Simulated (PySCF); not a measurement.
Screening by computed properties: pick the candidate that meets the target.

All species are isolated and taken at one optimised geometry, non-relativistic unless stated; the electronic structure was computed with PySCF and density fitting.

Dipoles, sizes and rotational constants follow the conformer. The torsions of the flexible species, by atom-mapped SMILES:
- `[CH:1]#[C:2][CH2:3][CH2:4][Si:5]1([F:6])[CH2:7][SiH2:8][CH2:9]1`: C2–C3–C4–Si5 66°, C3–C4–Si5–F6 58°
- `[CH3:1][CH:2]([CH3:3])[SiH2:4][CH2:5][SiH2:6][CH2:7][SiH3:8]`: C1–C2–Si4–C5 -56°, C2–Si4–C5–Si6 -169°, Si4–C5–Si6–C7 -164°, C5–Si6–C7–Si8 -53°
- `[CH2:1]=[N:2][c:3]1[cH:4][cH:5][c:6]([SH:7])[cH:8][cH:9]1`: C1–N2–C3–C4 -45°, H–S7–C6–C5 -179°
- `[CH3:1][CH2:2][CH2:3][CH2:4][Si@H:5]([SiH3:6])[SiH2:7][CH3:8]`: C1–C2–C3–C4 180°, C2–C3–C4–Si5 -179°, C3–C4–Si5–Si6 -179°, C4–Si5–Si7–C8 168°
- `[CH3:1][CH2:2][S:3](=[O:4])(=[O:5])[OH:6]`: C1–C2–S3–O4 -51°, H–O6–S3–C2 122°
- `[N:1]#[C:2][CH2:3][SiH2:4][NH2:5]`: C2–C3–Si4–N5 -55°, H–N5–Si4–C3 -175°, H–N5–Si4–C3 44°
- `[CH3:1][O:2][CH2:3][C:4]([CH3:5])([CH3:6])[C:7](=[O:8])[F:9]`: C1–O2–C3–C4 179°, O2–C3–C4–C5 -62°, C3–C4–C7–O8 -125°

The conformers of `CSC1=C(F)N(C)CC1` aren't listed.

**Question.** Wanted: HOMO energy below -7.7 eV (PBE0/pcSseg-1) and HOMO–LUMO gap below 8.2 eV (PBE0/pcSseg-1), at GFN2-xTB geometries. Which candidate meets both?
A. `C#CCC[Si]1(F)C[SiH2]C1`
B. `C1CN(C)C(=C1SC)F`
C. `CCCC[Si@H]([SiH3])[SiH2]C`
D. `C=Nc1ccc(S)cc1`
E. `[SiH3]C[SiH2]C[SiH2]C(C)C`
F. `CCS(=O)(=O)O`

**Answer.** C. Computed values:
```csv
species,HOMO energy,HOMO–LUMO gap
CCS(=O)(=O)O,-8.90 eV,9.57 eV
CCCC[Si@H]([SiH3])[SiH2]C,-7.93 eV,7.52 eV
[SiH3]C[SiH2]C[SiH2]C(C)C,-7.80 eV,8.43 eV
C#CCC[Si]1(F)C[SiH2]C1,-7.59 eV,7.98 eV
C=Nc1ccc(S)cc1,-6.11 eV,4.90 eV
C1CN(C)C(=C1SC)F,-5.05 eV,5.93 eV
```

**Question.** Wanted: smallest rotational constant between 0.8 GHz and 1.5 GHz (GFN2-xTB) and dipole moment below 3.6 D (PBE0/pcSseg-1), at GFN2-xTB geometries. Which candidate meets both?
A. `N#CC[SiH2]N`
B. `CCS(=O)(=O)O`
C. `C1[Si](C[SiH2]1)(CCC#C)F`
D. `CC(C)[SiH2]C[SiH2]C[SiH3]`
E. `COCC(C)(C)C(=O)F`

**Answer.** E. Computed values:
```
                  species  smallest rotational constant  dipole moment
CC(C)[SiH2]C[SiH2]C[SiH3]                     0.395 GHz         0.69 D
 C1[Si](C[SiH2]1)(CCC#C)F                     0.643 GHz         1.72 D
         COCC(C)(C)C(=O)F                     0.922 GHz         3.12 D
              N#CC[SiH2]N                     2.106 GHz         3.50 D
             CCS(=O)(=O)O                     2.487 GHz         3.69 D
```

Timing: 8 timed runs behind this (PBE0/pcSseg-1 NMR shielding; inputs of 11 to 26 atoms) needed 7.4 s to 3.1 min of wall time each (median 54 s), on one thread of various Arm Neoverse and Intel Xeon processors (where recorded). Some hosts were shared with other jobs, which can slow a run.
